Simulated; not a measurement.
Cost and result up the ladder for Ir2(CO)8 unbridged (Ir₂C₈O₈) (18 atoms). Total charge 0; singlet. Geometry: PBE-D4/def2-SVP.

```tsv
atom	x (Å)	y (Å)	z (Å)
C1	-2.377	-0.732	1.520
C2	-1.226	1.708	0.534
C3	-2.351	0.291	-1.697
C4	-0.847	-1.902	-0.611
C5	2.531	-1.383	-0.417
C6	2.196	1.822	0.594
C7	1.052	0.671	-1.775
C8	1.023	-0.477	1.853
Ir9	-1.428	-0.133	-0.053
Ir10	1.429	0.133	0.054
O11	-3.026	-1.083	2.414
O12	-1.154	2.810	0.885
O13	-2.985	0.524	-2.639
O14	-0.547	-2.969	-0.948
O15	3.267	-2.238	-0.682
O16	2.741	2.797	0.907
O17	0.875	0.999	-2.873
O18	0.828	-0.838	2.937
```

The program on 2 threads of AMD EPYC 7R13 on a shared host and a share (18 GiB) of an NVIDIA H100 80GB HBM3. Times are rough, and most runs start from the orbitals of an earlier one. PBE0-D4/def2-TZVP serves as the yardstick here, not as an exact answer. Differences are given only for rows in sets of like size (and for xTB, whose basis is part of the method), since another set adds its own error. Binding counts from free atoms at the same level (C triplet, Ir quartet, O triplet; other spins of the atoms weren't run), without zero-point energy or a counterpoise term.

In the def2 sets Ir takes a core potential; there is no spin–orbit coupling. Correlated methods freeze 16 core orbitals; core or outer-core shells of Ir are correlated, in sets that lack core-valence functions. The rows differ in basis, and correlated rows in double-zeta sets carry the largest basis error. Single mean-field runs in def2-TZVP are fitted with def2-universal-jkfit. No other spin state of charge 0 was run.

Correlated methods converge slowly with the basis, most of all in double-zeta sets.

| level | functions | wall time | binding energy per atom (eV) | difference from PBE0-D4/def2-TZVP (eV) | remarks |
| --- | --- | --- | --- | --- | --- |
| PBE0-D4/def2-SVP | 288 | 2.6 s | 6.00 | – | – |
| PBE-D4/def2-SVP | 288 | 3.3 s | 6.42 | – | – |
| PBE0-D4/def2-TZVP | 576 | 3.7 s | 5.97 | 0.00 | – |
| BHLYP-D4/def2-TZVP | 576 | 4 s | 5.38 | -0.59 | – |
| MP2/def2-TZVP | 576 | 4.4 s | 6.35 | 0.39 | test for broken spin undecided |
| r2SCAN-D4/def2-TZVP | 576 | 4.5 s | 6.03 | 0.06 | – |
| PBE-D4/def2-TZVP (with forces) | 576 | 4.6 s | 6.36 | 0.40 | – |
| CCSD(T)/def2-SVP | 288 | 48 s | 5.65 | – | – |
